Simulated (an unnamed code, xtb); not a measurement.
Stretching the C5–H7 bond in CH7BO (SMILES B.CO) (multiplicity 1 held, fragments rigid). Energies count from the point at 1.090 Å.
Geometry at that point (charge 0, multiplicity 1):
```xyz
10

B     -1.2861    -0.2823    -0.5995
H     -1.7088    -0.7520     0.4302
H     -1.5722     0.8701    -0.7846
H     -1.3685    -1.0016    -1.5600
C      0.7950     0.5093     0.8131
O      0.3680    -0.2163    -0.3603
H      0.3460     0.0755     1.7062
H      0.4384     1.5256     0.6783
H      1.8823     0.4912     0.8649
H      0.6992    -1.1226    -0.3330
```

R- and RO- levels are restricted; in cc, def2 and unpolarised 6-31G sets they are followed outwards from rest. Unrestricted levels (U-) break spin symmetry where that is lower. Active spaces are followed from a long bond inwards. Levels need not reach the same state.

Frozen-core correlation.

Codes used: unnamed code (Gaussian basis) for Hartree–Fock, density functionals and correlated methods; xtb for the GFN methods.  The GFN methods have no spin term and hold the electronic entropy of 300 K.

Energies in eV.

```csv
R (Å),GFN2-xTB,U-HF/cc-pVDZ,R-CCSD(T)/cc-pVDZ,"FIC-MRCISD on CASSCF(2,2)/cc-pVDZ","FIC-MRCISD+Q on CASSCF(2,2)/cc-pVDZ"
0.872,1.25,1.34,1.47,1.46,1.46
0.981,0.24,0.26,0.33,0.32,0.32
1.090,0.00,0.00,0.00,0.00,0.00
1.199,0.15,0.19,0.12,0.12,0.12
1.308,0.48,0.61,0.47,0.48,0.48
1.471,1.12,1.44,1.18,1.19,1.19
1.635,1.81,2.34,1.93,1.93,1.94
1.907,2.87,3.31,3.01,3.00,3.01
2.179,3.74,3.67,3.78,3.76,3.78
2.506,4.51,3.82,4.30,4.30,4.33
2.942,5.14,3.88,4.50,4.60,4.64
3.487,5.50,3.89,4.41,4.70,4.75
```

Doubts at one or more of the structures used: a spin-contaminated determinant (U-HF/cc-pVDZ); a restricted determinant that unrestricted orbitals would lower (R-CCSD(T)/cc-pVDZ); other coupled-cluster roots lie near (R-CCSD(T)/cc-pVDZ).

The unnamed code is a program for electronic structure.
